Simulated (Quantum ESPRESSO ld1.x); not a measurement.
Results of a calculation; reference values are marked as such.
Q: Species: the francium ion Fr41+. Configuration: [Kr] 4d10. Level of theory: non-relativistic Kohn-Sham, LDA (Slater exchange, VWN5 correlation), spin-unpolarised, spherical densities, point nucleus; relativity is left out, which matters for an element this heavy (ld1.x of Quantum ESPRESSO 7.5). Some entries of the table are withheld. Estimate them.

| orbital | occ. | eigenvalue (eV) | r(max) (bohr) |
|---|---|---|---|
| 1s | 2 | -91093.310 | 0.012 |
| 2s | 2 | -17045.289 | 0.063 |
| 2p | 6 | -16517.651 | 0.049 |
| 3s | 2 | -5485.746 | 0.169 |
| 3p | 6 | -5236.053 | 0.159 |
| 3d | 10 | (1) | (2) |
| 4s | 2 | -2417.780 | 0.356 |
| 4p | 6 | -2304.573 | 0.353 |
| 4d | 10 | -2099.391 | 0.336 |

A: 
(1) 3d eigenvalue (eV): -4770.787
(2) 3d r(max) (bohr): 0.124

Time and hardware: the run behind this took 1.4 s of wall time on one thread (processor not recorded).
